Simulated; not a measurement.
A short molecular-dynamics run on CH4ClNOSi.

```yaml
crystal:
  periodic: [false, false, false]
  atoms:
    - {symbol: O, position_ang: [-0.795661, 0.889918, 1.427229]}
    - {symbol: C, position_ang: [-0.155556, 0.704282, 0.290362]}
    - {symbol: N, position_ang: [1.000582, 0.069250, 0.280482]}
    - {symbol: Si, position_ang: [0.199746, -1.627587, -0.395726]}
    - {symbol: Cl, position_ang: [0.341162, -1.121917, -2.480407]}
    - {symbol: H, position_ang: [-0.263650, 0.495958, 2.135291]}
    - {symbol: H, position_ang: [-0.595460, 1.237802, -0.548116]}
    - {symbol: H, position_ang: [1.553536, 0.318513, -0.535334]}
    - {symbol: H, position_ang: [-1.196099, -1.012519, -0.190879]}
basis:
  gaussian: {orbitals: def2-SVP}
hamiltonian: {xc: {name: PBE}, dispersion: d4}
md: {timestep: 0.5 fs, n_steps: 20, ensemble: nve, temperature: 700, initial_velocities: maxwell_boltzmann, seed: 21}
```

```sh
$ dft run in.yaml --threads 4 --pin off --events-out ev --progress --plain --max-ram 10444MiB
```

```json
{"step": "0", "time (fs)": "0.0", "potential energy (eV)": "-25015.2050", "kinetic (eV)": "0.6334", "T (K)": "700", "conserved (eV)": "-25014.5716"}
{"step": "1", "time (fs)": "0.5", "potential energy (eV)": "-25015.1981", "kinetic (eV)": "0.6265", "T (K)": "692", "conserved (eV)": "-25014.5716"}
{"step": "2", "time (fs)": "1.0", "potential energy (eV)": "-25015.1732", "kinetic (eV)": "0.6019", "T (K)": "665", "conserved (eV)": "-25014.5713"}
{"step": "3", "time (fs)": "1.5", "potential energy (eV)": "-25015.1345", "kinetic (eV)": "0.5636", "T (K)": "623", "conserved (eV)": "-25014.5709"}
{"step": "4", "time (fs)": "2.0", "potential energy (eV)": "-25015.0881", "kinetic (eV)": "0.5176", "T (K)": "572", "conserved (eV)": "-25014.5705"}
{"step": "5", "time (fs)": "2.5", "potential energy (eV)": "-25015.0402", "kinetic (eV)": "0.4699", "T (K)": "519", "conserved (eV)": "-25014.5702"}
{"step": "6", "time (fs)": "3.0", "potential energy (eV)": "-25014.9961", "kinetic (eV)": "0.4262", "T (K)": "471", "conserved (eV)": "-25014.5699"}
{"step": "7", "time (fs)": "3.5", "potential energy (eV)": "-25014.9604", "kinetic (eV)": "0.3906", "T (K)": "432", "conserved (eV)": "-25014.5697"}
{"step": "8", "time (fs)": "4.0", "potential energy (eV)": "-25014.9360", "kinetic (eV)": "0.3664", "T (K)": "405", "conserved (eV)": "-25014.5697"}
{"step": "9", "time (fs)": "4.5", "potential energy (eV)": "-25014.9243", "kinetic (eV)": "0.3546", "T (K)": "392", "conserved (eV)": "-25014.5697"}
{"step": "10", "time (fs)": "5.0", "potential energy (eV)": "-25014.9241", "kinetic (eV)": "0.3541", "T (K)": "391", "conserved (eV)": "-25014.5699"}
{"step": "11", "time (fs)": "5.5", "potential energy (eV)": "-25014.9320", "kinetic (eV)": "0.3617", "T (K)": "400", "conserved (eV)": "-25014.5703"}
{"step": "12", "time (fs)": "6.0", "potential energy (eV)": "-25014.9431", "kinetic (eV)": "0.3725", "T (K)": "412", "conserved (eV)": "-25014.5706"}
{"step": "13", "time (fs)": "6.5", "potential energy (eV)": "-25014.9525", "kinetic (eV)": "0.3818", "T (K)": "422", "conserved (eV)": "-25014.5708"}
{"step": "14", "time (fs)": "7.0", "potential energy (eV)": "-25014.9575", "kinetic (eV)": "0.3867", "T (K)": "427", "conserved (eV)": "-25014.5707"}
{"step": "15", "time (fs)": "7.5", "potential energy (eV)": "-25014.9586", "kinetic (eV)": "0.3881", "T (K)": "429", "conserved (eV)": "-25014.5705"}
{"step": "16", "time (fs)": "8.0", "potential energy (eV)": "-25014.9600", "kinetic (eV)": "0.3899", "T (K)": "431", "conserved (eV)": "-25014.5701"}
{"step": "17", "time (fs)": "8.5", "potential energy (eV)": "-25014.9672", "kinetic (eV)": "0.3974", "T (K)": "439", "conserved (eV)": "-25014.5698"}
{"step": "18", "time (fs)": "9.0", "potential energy (eV)": "-25014.9843", "kinetic (eV)": "0.4144", "T (K)": "458", "conserved (eV)": "-25014.5699"}
{"step": "19", "time (fs)": "9.5", "potential energy (eV)": "-25015.0109", "kinetic (eV)": "0.4408", "T (K)": "487", "conserved (eV)": "-25014.5701"}
{"step": "20", "time (fs)": "10.0", "potential energy (eV)": "-25015.0428", "kinetic (eV)": "0.4723", "T (K)": "522", "conserved (eV)": "-25014.5705"}
```

Velocities are drawn at the set temperature; a run this short doesn't reach equilibrium.

Frames (Å, forces in eV/Å):

```xyz
9
time=0.0 fs
O    -0.796    0.890    1.427   -0.802    0.493    0.102
C    -0.156    0.704    0.290   -0.238    0.105    0.085
N     1.001    0.069    0.280    0.594   -0.504    0.436
Si    0.200   -1.628   -0.396    0.129   -0.380    0.124
Cl    0.341   -1.122   -2.480    0.075    0.054   -0.332
H    -0.264    0.496    2.135    0.413   -0.299    0.458
H    -0.595    1.238   -0.548   -0.297    0.363   -0.515
H     1.554    0.319   -0.535    0.375    0.138   -0.459
H    -1.196   -1.013   -0.191   -0.248    0.029    0.100
9
time=0.5 fs
O    -0.794    0.892    1.429   -0.893    0.578   -0.296
C    -0.153    0.697    0.288   -0.980    0.603   -0.160
N     0.997    0.070    0.279    1.224   -0.596    0.181
Si    0.200   -1.628   -0.396    0.054   -0.326    0.146
Cl    0.341   -1.121   -2.479    0.078    0.053   -0.359
H    -0.274    0.488    2.132    0.568   -0.400    0.661
H    -0.598    1.233   -0.568   -0.093    0.133   -0.038
H     1.554    0.340   -0.536    0.238   -0.008   -0.221
H    -1.191   -0.987   -0.189   -0.196   -0.036    0.087
9
time=1.0 fs
O    -0.793    0.895    1.430   -0.913    0.617   -0.588
C    -0.151    0.690    0.286   -1.706    1.068   -0.379
N     0.994    0.070    0.278    1.870   -0.674   -0.092
Si    0.201   -1.629   -0.397   -0.025   -0.267    0.168
Cl    0.341   -1.120   -2.477    0.082    0.050   -0.386
H    -0.284    0.478    2.130    0.650   -0.453    0.765
H    -0.601    1.228   -0.587    0.093   -0.070    0.404
H     1.554    0.361   -0.537    0.088   -0.168    0.034
H    -1.187   -0.961   -0.186   -0.140   -0.104    0.073
9
time=1.5 fs
O    -0.792    0.898    1.431   -0.854    0.593   -0.751
C    -0.149    0.683    0.284   -2.382    1.476   -0.545
N     0.991    0.070    0.276    2.495   -0.740   -0.352
Si    0.201   -1.630   -0.398   -0.101   -0.202    0.191
Cl    0.341   -1.119   -2.475    0.084    0.048   -0.411
H    -0.291    0.468    2.130    0.648   -0.441    0.751
H    -0.603    1.223   -0.606    0.246   -0.231    0.782
H     1.555    0.382   -0.539   -0.054   -0.330    0.277
H    -1.183   -0.935   -0.183   -0.082   -0.173    0.058
9
time=2.0 fs
O    -0.792    0.900    1.432   -0.722    0.502   -0.784
C    -0.148    0.677    0.281   -2.985    1.809   -0.649
N     0.988    0.070    0.275    3.062   -0.798   -0.574
Si    0.201   -1.631   -0.398   -0.172   -0.133    0.215
Cl    0.341   -1.118   -2.474    0.086    0.045   -0.436
H    -0.298    0.457    2.132    0.566   -0.358    0.620
H    -0.605    1.217   -0.622    0.361   -0.343    1.083
H     1.555    0.402   -0.539   -0.171   -0.483    0.482
H    -1.179   -0.910   -0.181   -0.025   -0.241    0.044
9
time=2.5 fs
O    -0.791    0.903    1.433   -0.537    0.353   -0.711
C    -0.147    0.670    0.279   -3.493    2.056   -0.686
N     0.986    0.070    0.273    3.539   -0.849   -0.743
Si    0.202   -1.632   -0.399   -0.234   -0.059    0.238
Cl    0.341   -1.117   -2.472    0.087    0.041   -0.459
H    -0.302    0.445    2.135    0.425   -0.213    0.396
H    -0.607    1.210   -0.636    0.436   -0.407    1.301
H     1.556    0.421   -0.539   -0.252   -0.617    0.633
H    -1.175   -0.885   -0.178    0.028   -0.305    0.030
9
time=3.0 fs
O    -0.790    0.906    1.434   -0.328    0.166   -0.568
C    -0.147    0.665    0.276   -3.889    2.210   -0.660
N     0.984    0.070    0.272    3.901   -0.892   -0.848
Si    0.202   -1.633   -0.399   -0.285    0.018    0.261
Cl    0.341   -1.116   -2.470    0.087    0.036   -0.481
H    -0.306    0.432    2.139    0.254   -0.027    0.119
H    -0.607    1.203   -0.647    0.472   -0.424    1.436
H     1.555    0.439   -0.537   -0.289   -0.724    0.723
H    -1.171   -0.861   -0.175    0.076   -0.362    0.018
9
time=3.5 fs
O    -0.790    0.909    1.435   -0.121   -0.035   -0.396
C    -0.148    0.659    0.273   -4.160    2.265   -0.574
N     0.984    0.069    0.270    4.131   -0.929   -0.887
Si    0.202   -1.634   -0.400   -0.322    0.098    0.284
Cl    0.341   -1.115   -2.469    0.087    0.030   -0.502
H    -0.310    0.419    2.144    0.079    0.175   -0.170
H    -0.606    1.195   -0.655    0.469   -0.396    1.491
H     1.554    0.454   -0.533   -0.280   -0.798    0.746
H    -1.167   -0.838   -0.171    0.117   -0.410    0.008
9
time=4.0 fs
O    -0.789    0.912    1.436    0.062   -0.225   -0.230
C    -0.150    0.654    0.270   -4.297    2.219   -0.429
N     0.983    0.069    0.268    4.216   -0.960   -0.857
Si    0.203   -1.635   -0.400   -0.344    0.181    0.306
Cl    0.341   -1.114   -2.467    0.085    0.022   -0.521
H    -0.313    0.407    2.148   -0.077    0.370   -0.436
H    -0.604    1.185   -0.659    0.430   -0.325    1.464
H     1.552    0.468   -0.527   -0.225   -0.835    0.703
H    -1.163   -0.816   -0.168    0.151   -0.449    0.001
9
time=4.5 fs
O    -0.789    0.915    1.437    0.204   -0.388   -0.095
C    -0.152    0.650    0.267   -4.296    2.073   -0.225
N     0.984    0.068    0.266    4.153   -0.986   -0.760
Si    0.203   -1.636   -0.401   -0.351    0.265    0.328
Cl    0.341   -1.113   -2.466    0.082    0.014   -0.540
H    -0.316    0.395    2.151   -0.199    0.540   -0.654
H    -0.600    1.175   -0.659    0.354   -0.211    1.356
H     1.550    0.480   -0.520   -0.124   -0.831    0.595
H    -1.158   -0.795   -0.165    0.177   -0.476   -0.004
9
time=5.0 fs
O    -0.788    0.918    1.437    0.300   -0.509   -0.006
C    -0.156    0.646    0.264   -4.158    1.828    0.038
N     0.985    0.067    0.264    3.944   -1.013   -0.602
Si    0.203   -1.637   -0.401   -0.342    0.350    0.348
Cl    0.342   -1.112   -2.464    0.078    0.005   -0.558
H    -0.319    0.385    2.152   -0.279    0.669   -0.807
H    -0.596    1.164   -0.656    0.242   -0.055    1.164
H     1.548    0.490   -0.511    0.019   -0.786    0.428
H    -1.153   -0.775   -0.162    0.195   -0.490   -0.005
9
time=5.5 fs
O    -0.787    0.920    1.438    0.347   -0.581    0.027
C    -0.160    0.642    0.261   -3.890    1.492    0.361
N     0.987    0.066    0.261    3.604   -1.043   -0.391
Si    0.204   -1.638   -0.402   -0.318    0.435    0.368
Cl    0.342   -1.111   -2.463    0.073   -0.005   -0.576
H    -0.324    0.376    2.152   -0.314    0.750   -0.887
H    -0.592    1.154   -0.651    0.096    0.142    0.890
H     1.545    0.498   -0.501    0.196   -0.700    0.211
H    -1.148   -0.757   -0.159    0.206   -0.491   -0.003
9
time=6.0 fs
O    -0.787    0.923    1.439    0.343   -0.597    0.001
C    -0.165    0.639    0.258   -3.508    1.077    0.737
N     0.990    0.065    0.259    3.154   -1.077   -0.141
Si    0.204   -1.639   -0.402   -0.279    0.518    0.386
Cl    0.342   -1.111   -2.461    0.068   -0.015   -0.593
H    -0.329    0.370    2.149   -0.303    0.776   -0.889
H    -0.587    1.143   -0.643   -0.081    0.377    0.538
H     1.543    0.504   -0.491    0.396   -0.580   -0.041
H    -1.141   -0.739   -0.156    0.210   -0.479    0.002
9
time=6.5 fs
O    -0.786    0.925    1.440    0.292   -0.557   -0.084
C    -0.171    0.636    0.255   -3.035    0.603    1.149
N     0.993    0.063    0.256    2.627   -1.113    0.125
Si    0.204   -1.640   -0.402   -0.227    0.599    0.401
Cl    0.342   -1.110   -2.460    0.061   -0.027   -0.609
H    -0.335    0.365    2.144   -0.248    0.745   -0.815
H    -0.582    1.134   -0.634   -0.279    0.641    0.127
H     1.542    0.509   -0.481    0.602   -0.437   -0.305
H    -1.135   -0.723   -0.153    0.207   -0.453    0.010
9
time=7.0 fs
O    -0.785    0.928    1.440    0.196   -0.458   -0.227
C    -0.177    0.633    0.252   -2.505    0.099    1.564
N     0.997    0.062    0.254    2.061   -1.142    0.379
Si    0.204   -1.641   -0.403   -0.163    0.675    0.415
Cl    0.342   -1.109   -2.459    0.053   -0.038   -0.625
H    -0.341    0.361    2.138   -0.151    0.654   -0.665
H    -0.578    1.126   -0.625   -0.481    0.914   -0.313
H     1.542    0.513   -0.472    0.791   -0.288   -0.551
H    -1.128   -0.707   -0.150    0.199   -0.415    0.022
9
time=7.5 fs
O    -0.784    0.930    1.441    0.061   -0.305   -0.420
C    -0.184    0.630    0.250   -1.957   -0.396    1.931
N     1.001    0.060    0.252    1.502   -1.152    0.589
Si    0.204   -1.641   -0.403   -0.089    0.746    0.427
Cl    0.342   -1.108   -2.457    0.045   -0.050   -0.640
H    -0.348    0.360    2.129   -0.018    0.507   -0.447
H    -0.575    1.120   -0.616   -0.665    1.169   -0.730
H     1.544    0.516   -0.464    0.937   -0.155   -0.748
H    -1.120   -0.693   -0.147    0.184   -0.365    0.037
9
time=8.0 fs
O    -0.784    0.933    1.442   -0.104   -0.105   -0.649
C    -0.191    0.627    0.248   -1.434   -0.837    2.188
N     1.005    0.058    0.249    0.988   -1.126    0.727
Si    0.204   -1.642   -0.403   -0.007    0.808    0.436
Cl    0.342   -1.107   -2.456    0.036   -0.062   -0.655
H    -0.355    0.359    2.120    0.143    0.312   -0.174
H    -0.574    1.117   -0.609   -0.802    1.372   -1.063
H     1.549    0.519   -0.457    1.016   -0.058   -0.865
H    -1.112   -0.680   -0.144    0.164   -0.305    0.054
9
time=8.5 fs
O    -0.783    0.935    1.442   -0.285    0.123   -0.890
C    -0.198    0.624    0.247   -0.975   -1.181    2.276
N     1.009    0.055    0.247    0.551   -1.055    0.772
Si    0.204   -1.643   -0.403    0.082    0.862    0.443
Cl    0.342   -1.106   -2.455    0.025   -0.073   -0.669
H    -0.361    0.360    2.110    0.317    0.087    0.131
H    -0.575    1.117   -0.605   -0.868    1.488   -1.254
H     1.556    0.522   -0.453    1.013   -0.016   -0.883
H    -1.104   -0.667   -0.140    0.140   -0.235    0.074
9
time=9.0 fs
O    -0.782    0.937    1.443   -0.462    0.354   -1.112
C    -0.206    0.620    0.246   -0.605   -1.397    2.160
N     1.014    0.053    0.245    0.207   -0.935    0.723
Si    0.205   -1.643   -0.403    0.175    0.905    0.448
Cl    0.342   -1.105   -2.454    0.015   -0.083   -0.683
H    -0.367    0.360    2.101    0.485   -0.143    0.434
H    -0.578    1.121   -0.604   -0.848    1.491   -1.264
H     1.565    0.525   -0.451    0.922   -0.033   -0.800
H    -1.095   -0.655   -0.137    0.111   -0.159    0.095
9
time=9.5 fs
O    -0.781    0.940    1.443   -0.611    0.552   -1.275
C    -0.214    0.616    0.245   -0.327   -1.474    1.842
N     1.019    0.050    0.243   -0.047   -0.773    0.593
Si    0.205   -1.644   -0.404    0.271    0.937    0.449
Cl    0.342   -1.104   -2.453    0.004   -0.093   -0.696
H    -0.372    0.361    2.093    0.624   -0.342    0.695
H    -0.582    1.128   -0.606   -0.746    1.376   -1.092
H     1.577    0.527   -0.451    0.755   -0.105   -0.632
H    -1.086   -0.643   -0.133    0.077   -0.079    0.117
9
time=10.0 fs
O    -0.781    0.942    1.443   -0.709    0.682   -1.342
C    -0.222    0.612    0.245   -0.130   -1.425    1.363
N     1.023    0.048    0.242   -0.224   -0.586    0.407
Si    0.205   -1.644   -0.404    0.369    0.958    0.448
Cl    0.342   -1.103   -2.451   -0.008   -0.103   -0.707
H    -0.375    0.360    2.086    0.709   -0.472    0.873
H    -0.589    1.139   -0.610   -0.579    1.158   -0.775
H     1.590    0.529   -0.452    0.532   -0.214   -0.405
H    -1.077   -0.632   -0.129    0.039    0.002    0.138
```

Hardware: 4 threads of an Arm Neoverse V1 on a shared host. Wall time 20 s, peak host memory 0.46 GiB.
